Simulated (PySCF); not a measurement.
PySCF was given this input:
```python
from pyscf import gto, scf, cc

mol = gto.M(
    atom='''
O     2.277576   -0.234248    0.286151
C     0.821764   -0.086476    0.086685
C     0.316861    1.179053   -0.120664
C    -1.057651    1.314480   -0.253616
C    -1.877561    0.199659   -0.180471
C    -1.337065   -1.059401    0.027038
C     0.035011   -1.215531    0.162438
H     2.577453   -1.128559    0.014877
H     2.766849    0.480543   -0.175361
H     0.962908    2.042058   -0.170170
H    -1.479754    2.293077   -0.415005
H    -2.944577    0.312767   -0.286055
H    -1.976289   -1.925454    0.083735
H     0.464645   -2.191153    0.330306
''',
    basis='sto-3g',
    charge=1,
    spin=0,
    verbose=4,
    cart=True,
)

mf = scf.RHF(mol)
mf.kernel()

mycc = cc.CCSD(mf)
mycc.kernel()
print('E(CCSD) = %.10f' % mycc.e_tot)
```

Problem. What does this run give for the number of basis functions, MP2 correlation energy, coupled-cluster correlation energy (without the perturbative part), SCF-reference Mulliken (on the basis functions themselves) charges in atom order, T1 diagnostic, total energy?

Solution. 
```
Quantity                                                                                                                                                                                                           Result
--------------------------------------------------------------------------------  ---------------------------------------------------------------------------------------------------------------------------------------
number of basis functions                                                                                                                                                                                              42
MP2 correlation energy                                                                                                                                                                                         -0.3912 Eh
coupled-cluster correlation energy (without the perturbative part)                                                                                                                                             -0.4706 Eh
SCF-reference Mulliken (on the basis functions themselves) charges in atom order  O1 -0.21, C2 0.12, C3 -0.06, C4 -0.03, C5 -0.03, C6 -0.03, C7 -0.06, H8 0.38, H9 0.38, H10 0.10, H11 0.11, H12 0.11, H13 0.11, H14 0.10
T1 diagnostic                                                                                                                                                                                                       0.005
total energy                                                                                                                                                                                                 -302.5848 Eh
```
